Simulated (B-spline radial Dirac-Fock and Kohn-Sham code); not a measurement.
Elastic and transport cross sections of radon for electrons

The computed values come from a B-spline atomic structure program: relativistic (Dirac) partial waves in the static field of the Dirac-Fock atom with Furness-McCarthy exchange, without polarisation or absorption potentials. σ_tr1 and σ_tr2 weight the cross section with 1 − P₁ and 1 − P₂ of cos θ; "backward" is the share scattered beyond 90°.

```tsv
energy (eV)	σ (a₀²)	σ_tr1 (a₀²)	σ_tr2 (a₀²)	σ/σ_tr1	backward (%)
1360	10.2	2.03	1.90	5.03	8.6
1500	9.76	1.85	1.72	5.27	8.2
1820	8.91	1.53	1.43	5.84	7.5
2000	8.52	1.38	1.31	6.16	7.1
2210	8.12	1.24	1.20	6.54	6.6
2820	7.20	0.940	0.967	7.65	5.4
3000	6.98	0.874	0.916	7.98	5.1
3050	?	?	?	?	?
3550	6.40	0.713	0.789	8.98	4.3
3790	6.19	0.658	0.744	9.41	4.1
5000	5.36	0.462	0.573	11.6	3.0
5030	5.34	0.459	0.570	11.6	3.0
5390	5.15	0.419	0.533	12.3	2.8
6010	4.85	0.363	0.477	13.4	2.5
```

Q: Fill in the row for 3.05 keV.

A: σ = 6.92 a₀², σ_tr1 = 0.857 a₀², σ_tr2 = 0.903 a₀², σ/σ_tr1 = 8.07, backward 5.0 %. The ratio σ/σ_tr1 is roughly the number of elastic collisions that randomise the direction.
